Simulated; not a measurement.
Basis sets compared for Ga(OMe)3 (C3H9GaO3). The state is a singlet with charge 0. Geometry PBE-D4/def2-SVP. The program on 4 threads of Arm Neoverse V2 on a shared host; times are rough, and most runs start from earlier orbitals.

```xyz
16

Ga   -0.001    0.001    0.000
O     1.728    0.465    0.070
C     2.143    1.822    0.050
H     1.303    2.549   -0.018
H     2.816    2.000   -0.819
H     2.720    2.057    0.973
O    -0.464   -1.729    0.032
C     0.503   -2.764    0.108
H     1.553   -2.398    0.160
H     0.421   -3.429   -0.783
H     0.318   -3.391    1.010
O    -1.265    1.264   -0.107
C    -2.646    0.943   -0.158
H    -3.103    1.384   -1.072
H    -3.173    1.377    0.722
H    -2.854   -0.151   -0.170
```

Binding counts from free atoms (Ga doublet, O triplet, C triplet, H doublet) in the same basis, without a counterpoise term.

```json
{"level": "PBE-D4/def2-SVP", "functions": "161", "energy (Eh)": "-2269.1043", "HOMO (eV)": "-6.04", "LUMO (eV)": "-1.67", "binding per atom (eV)": "4.00", "wall time": "1.9 s"}
{"level": "PBE0-D4/def2-SVP", "functions": "161", "energy (Eh)": "-2269.1606", "HOMO (eV)": "-7.66", "LUMO (eV)": "-0.69", "binding per atom (eV)": "3.90", "wall time": "3 s"}
```

**Question.** Estimate the rows for PBE-D4/def2-TZVP (with forces), PBE0-D4/def2-TZVP.

**Answer.** 
```csv
level,functions,energy (Eh),HOMO (eV),LUMO (eV),binding per atom (eV),wall time
PBE-D4/def2-TZVP (with forces),288,-2269.7584,-6.25,-1.84,3.96,4.1 s
PBE0-D4/def2-TZVP,288,-2269.8093,-7.81,-0.84,3.87,6.5 s
```
